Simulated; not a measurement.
Reactions of CH₆AlBO, SMILES `OB[CH2][AlH2]`.

Program: an electronic-structure code. Geometries: PBE0-D4/def2-TZVP. ΔE: electronic, gas phase. CCSD(T)/CBS is the MP2 limit (def2-TZVPP, def2-QZVPP) plus CCSD(T) − MP2 in def2-TZVPP, frozen cores. This one scheme is used for every species. One conformer a species, not always the lowest.

(1) Order these by ΔE at CCSD(T)/CBS, lowest first. (An estimate is asked.)
A. `OB[CH2][AlH2]` + `OCF` → `OBOCF` + `[CH3][AlH2]`
B. `OB[CH2][AlH2]` + `N=C(N)O` → `N/C(O)=[N]\[AlH2]` + `CBO`
C. `OB[CH2][AlH2]` + `OCS` → `OBSCO` + `[CH3][AlH2]`
D. `OB[CH2][AlH2]` + CH₃OH → `CO[CH2][AlH2]` + `BO`

Largest T1 diagnostic: 0.014, for `BO`.

Results:

(1) A (-100.4 kJ/mol), B (-91.3 kJ/mol), C (-55.4 kJ/mol), D (+131.6 kJ/mol).

Wall-clock times of runs on species here: CCSD(T)/def2-QZVPP single point (3 runs), 37 s to 6.2 min each. They ran on 2 threads (processor not recorded). Development build of the program.
